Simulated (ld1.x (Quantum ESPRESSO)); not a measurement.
**U: TM pseudisation with PBEsol, scalar-relativistic reference atom.**

```json
{
  "Element": "uranium (U)",
  "Generator": "ld1.x (Quantum ESPRESSO) 7.5",
  "Type": "norm-conserving Troullier–Martins (Kleinman–Bylander form)",
  "Functional": "PBEsol",
  "Relativity": "scalar-relativistic",
  "Frozen core": "[Xe] 4f14 5d10",
  "Valence charge": "14",
  "Reference configuration": "5f3 6s2 6p6 6d1.5 7s1.5 7p0",
  "Partial waves": "6s (bound): rc 1.60 bohr; 6p (bound): rc 2.05 bohr; 6d (bound): rc 3.65 bohr; 5f (bound): rc 1.45 bohr",
  "Local potential": "all-electron potential smoothed inside 1.50 bohr (lloc = -1)",
  "Core correction": "a·sin(br)/r model core inside 1.05 bohr"
}
```

Occupied shells without a wave of their own: 7s. They enter only through the test configuration that unscreens the potential, and ld1.x also counts them in the model core charge.

All-electron outer shells of the reference configuration (PBEsol, scalar-relativistic, ld1.x):

```json
{"shell": "5p", "level (eV)": "-206.71", "outermost node (bohr)": "0.41", "outermost maximum (bohr)": "0.71"}
{"shell": "5d", "level (eV)": "-98.50", "outermost node (bohr)": "0.43", "outermost maximum (bohr)": "0.80"}
{"shell": "6s", "level (eV)": "-47.46", "outermost node (bohr)": "0.78", "outermost maximum (bohr)": "1.35"}
{"shell": "6p", "level (eV)": "-22.84", "outermost node (bohr)": "0.89", "outermost maximum (bohr)": "1.61"}
{"shell": "7s", "level (eV)": "-4.10", "outermost node (bohr)": "1.75", "outermost maximum (bohr)": "3.50"}
{"shell": "5f", "level (eV)": "-2.94", "outermost node (bohr)": "0.44", "outermost maximum (bohr)": "1.07"}
{"shell": "6d", "level (eV)": "-2.10", "outermost node (bohr)": "1.07", "outermost maximum (bohr)": "2.44"}
{"shell": "7p", "level (eV)": "-1.06", "outermost node (bohr)": "2.22", "outermost maximum (bohr)": "5.03"}
```

(1) Is a potential produced?

Answers

(1) No. ld1.x (Quantum ESPRESSO) 7.5 stopped with "run_pseudo: Errors in PS-KS equation": the pseudo-atom solver did not find the valence states with the expected number of nodes, which is the usual sign of a ghost state. Before that it printed "Warning: n=2, l=0 expected 1 nodes, found 2".

Cost: the calculation behind this lasted 0.7 s of wall time on one thread (processor not recorded).
